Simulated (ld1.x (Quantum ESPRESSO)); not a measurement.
**Transferability test, PAW potential for iodine**

I, PAW, made with ld1.x (Quantum ESPRESSO) 7.5 (PBEsol, scalar-relativistic). Core [Ar] 3d10, reference 4s2 4p6 4d10 5s2 5p5. Waves: 4s (bound): rcut 0.95, rcutus 1.25 bohr; 5s (bound): rcut 0.95, rcutus 1.25 bohr; 4p (bound): rcut 1.05, rcutus 1.15 bohr; 5p (bound): rcut 1.05, rcutus 1.15 bohr; 4d (bound): rcut 1.35, rcutus 1.70 bohr; 4d channel at -3.15 Ry: rcut 1.35, rcutus 1.70 bohr. Local part: all-electron potential smoothed inside 1.20 bohr (lloc = -1). Core correction: a·sin(br)/r model core inside 1.20 bohr. Augmentation charge: BG, radius 0.70 bohr.

Energies are relative to the spin-unpolarised reference configuration 4s2 4p6 4d10 5s2 5p5; without spin polarisation the order of configurations can differ from experiment. Not all tests gave a result: test run stopped at test 4 of 7 (negative rho).

Its overlap operator is not positive definite in a basis up to 400 Ry (lowest eigenvalue p -0.11), so the file is unfit for use: the generalised eigenproblem breaks down once the basis is large enough, and its test numbers describe a broken file.

| valence configuration | charge | ΔE all-electron (eV) | error AE − PS (meV) |
| --- | --- | --- | --- |
| 4s2 4p6 4d10 5s2 5p4 | +1 | 11.151 | -2.3 |
| 4s2 4p6 4d10 5s2 5p3 | +2 | 31.034 | -6.7 |
| 4s2 4p6 4d10 5s2 5p2 | +3 | 60.420 | -16 |

Levels in the configuration 4s2 4p6 4d10 5s2 5p4:

```csv
level,all-electron (eV),pseudo (eV)
4s,-189.909,-189.905
4p,-136.951,-136.961
4d,-59.754,-59.800
5s,-26.307,-26.298
5p,-15.377,-15.376
```

The ghost test of this file was not conclusive.

Run time: the calculation behind this took 1.6 s of wall time on one thread (processor not recorded).
